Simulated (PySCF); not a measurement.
Method: PBE0-D4/def2-TZVP // PBE0-D4/def2-SVP run with PySCF. All species are isolated molecules in the gas phase. One relaxed conformer stands for a flexible species; it need not be the lowest. Excitations are Tamm–Dancoff values on a coarser integration grid. The basis has no diffuse functions, so Rydberg states are missing or too high.

Reference species (SMILES): `c1c2-c(cc1)ccc(cc2)OC` (C–O–C–C torsion 0°) (neutral, multiplicity 1).

| Property | Value |
|---|---|
| brightest of the four lowest singlets (TDA) | 5.46 eV |
| S1–T1 gap (TDA) | 0.41 eV |
| LUMO | -1.75 eV |
| S1 excitation (TDA) | 2.66 eV |

Changed species: `COc1cc2cccccc-2c1` (C–O–C–C torsion 0°).

Predict the effect on the brightest of the four lowest singlets (TDA), S1–T1 gap (TDA), LUMO and S1 excitation (TDA).

the brightest of the four lowest singlets (TDA) increases by 0.07 eV, to 5.53 eV; the S1–T1 gap (TDA) rises by 0.11 eV, to 0.52 eV; the LUMO decreases by 0.05 eV, to -1.80 eV; the S1 excitation (TDA) increases by 0.12 eV, to 2.78 eV.
